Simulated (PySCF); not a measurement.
This PySCF input asks for the NMR shieldings of SMILES [Se]=[PH]1CCCCCC1, C$_{6}$H$_{13}$PSe; the geometry comes from PBE0-D3(BJ)/def2-SVP.

```python
import basis_set_exchange as bse
import numpy as np
from pyscf import gto, dft
from pyscf.prop import nmr

atoms = """
Se    0.327540    3.222169    1.716578
P    -0.199858    1.998054    0.097106
C     1.172717    1.014328   -0.617953
C     1.548357   -0.230498    0.183899
C     0.765201   -1.484342   -0.196844
C    -0.703029   -1.555815    0.212505
C    -1.640122   -0.467507   -0.315285
C    -1.584145    0.846751    0.460244
H    -0.671582    2.688838   -1.057241
H     2.007848    1.730661   -0.658037
H     0.915200    0.754066   -1.658846
H     1.460363   -0.019348    1.264896
H     2.617351   -0.432577    0.012843
H     1.275403   -2.355288    0.246494
H     0.840704   -1.623122   -1.291064
H    -0.774556   -1.571256    1.314845
H    -1.089306   -2.532444   -0.122423
H    -1.468913   -0.299132   -1.393729
H    -2.673714   -0.842762   -0.241427
H    -1.515931    0.659345    1.543910
H    -2.495714    1.447494    0.312584
"""
names = dict.fromkeys(["Se", "P", "C", "H"], "pcSseg-1")
basis = {el: gto.basis.parse(bse.get_basis(n, elements=[el], fmt="nwchem")) for el, n in names.items()}
mol = gto.M(atom=atoms, basis=basis, charge=0, verbose=0)
mf = dft.RKS(mol, xc="PBE0")
mf.grids.level = 2
mf.grids.alignment = dft.numint.BLKSIZE   # the property module wants whole blocks of grid points
mf.conv_tol = 1e-9
mf.kernel()

calc = nmr.RKS(mf)   # GIAO
C = mf.mo_coeff
Co = C[:, mf.mo_occ > 0]
resp = mf.gen_response(singlet=True, hermi=2)
def vind(x):   # induced exchange potential for any number of trial vectors
    d = np.einsum("pi,xij,qj->xpq", C, 2 * x.reshape(-1, C.shape[1], Co.shape[1]), Co, optimize=True)
    return np.einsum("xpq,pi,qj->xij", resp(d - d.transpose(0, 2, 1)), C, Co, optimize=True).ravel()
mo1, _ = nmr.rhf.solve_mo1(calc, with_cphf=vind)
sigma = calc.kernel(mo1)
for i, s in enumerate(sigma):   # ppm
    print("%2d %-2s %9.2f" % (i, mol.atom_pure_symbol(i), np.trace(s) / 3))
```

**Question.** Give the expected output.

**Answer.** 
```
 0 Se   2140.05
 1 P     301.61
 2 C     146.61
 3 C     163.07
 4 C     150.57
 5 C     149.74
 6 C     158.30
 7 C     142.38
 8 H      24.29
 9 H      29.36
10 H      29.37
11 H      29.35
12 H      29.54
13 H      29.45
14 H      30.23
15 H      30.08
16 H      29.40
17 H      30.16
18 H      29.53
19 H      29.65
20 H      28.75
```

These numbers come from an equivalent density-fitted implementation of the same equations, which agrees with the script to about 0.01 ppm for H and up to a few tenths of a ppm for heavy atoms, so last digits may differ.

**Question.** Turn these shieldings into chemical shifts. References, each an isolated molecule treated in the same way: 77Se (σ = 1769.71 ppm) vs Me2Se; 31P (σ = 310.13 ppm) vs H3PO4; 13C (σ = 184.41 ppm), 1H (σ = 31.27 ppm) against TMS.

**Answer.** Averaging equivalent atoms: Se 0: -370; P 1: 8.5; C 2/7: 39.9; C 4/5: 34.3; C 3/6: 23.7; H 8: 6.98; H 10/20: 2.21; H 11/18: 1.83; H 9/19: 1.76; H 13/15: 1.50; H 14/16: 1.45; H 12/17: 1.42 ppm. Experimental scales use liquid or dissolved standards, which lie at an offset from isolated H3PO4.

Relativistic effects, spin–orbit coupling among them, are left out; they matter for Se and for the light atoms bonded to it.

Size and cost of the density-fitted run: 232 basis functions, 61 s wall time on 1 thread of an Arm Neoverse V2, shared host; peak memory 1.1 GiB.
